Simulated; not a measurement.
Reactions of `[OH][Sc]([OH])[F]`.

Isolated molecules relaxed with PBE0-D4/def2-TZVP; ΔE leaves out vibrations. CCSD(T)/CBS is the MP2 limit (def2-TZVPP, def2-QZVPP) plus CCSD(T) − MP2 in def2-TZVPP, frozen cores. This one scheme is used for every species. Functionals use def2-TZVPP. B3LYP here is the variant with VWN-RPA as its local correlation; programs differ in this. def2 core potentials past Kr. For Cd, Sc outer-core shells are correlated without core-valence functions, which leaves a few kJ/mol of doubt a bond. Scalar relativity is left out up to krypton. Each species was taken in one conformer, which may not be the lowest.

| reaction | ωB97X-V (eV) | B3LYP-D4 (eV) | B2PLYP (eV) |
| --- | --- | --- | --- |
| `[OH][Sc]([OH])[F]` + CH₃OH → `C[O][Sc]([OH])[OH]` + H–F | 0.61 | 0.55 | 0.55 |
| `[OH][Sc]([OH])[F]` + H₂O → `[OH][Sc]([OH])[OH]` + H–F | 0.65 | 0.63 | 0.62 |
| `[OH][Sc]([OH])[F]` + silanol → `[OH][Sc]([OH])[O][SiH3]` + H–F | 0.37 | 0.33 | 0.33 |
| `[OH][Sc]([OH])[F]` + NH₃ → `[NH2][Sc]([OH])[OH]` + H–F | 1.38 | 1.33 | 1.35 |
| `[OH][Sc]([OH])[F]` + `C[S][Cd][NH2]` → `[NH2][Sc]([OH])[OH]` + `C[S][Cd][F]` | 0.77 | 0.73 | 0.79 |
| `[OH][Sc]([OH])[F]` + `C[Si](O)([SiH3])S` → `[CH3][Sc]([OH])[OH]` + `O[Si](F)([SiH3])S` | 1.14 | 1.12 | 1.10 |

Question: Give the CCSD(T)/CBS values in the same order. (Estimate.)

Answer: the program gave: 0.44, 0.55, 0.19, 1.23, 0.73, 1.02 eV.

Largest T1 diagnostic: 0.016, for `[OH][Sc]([OH])[F]`.

Wall-clock times of runs on species here (2 to 13 atoms): PBE0-D4/def2-TZVPP single point (15 runs), 0.15 to 4.1 s each; CCSD(T)/def2-TZVPP single point (15 runs), 0.25 s to 4.7 min each. They ran on 2 to 4 threads of various AMD EPYC and Arm Neoverse processors (where recorded). Some hosts were shared with other jobs. The program was a development build.
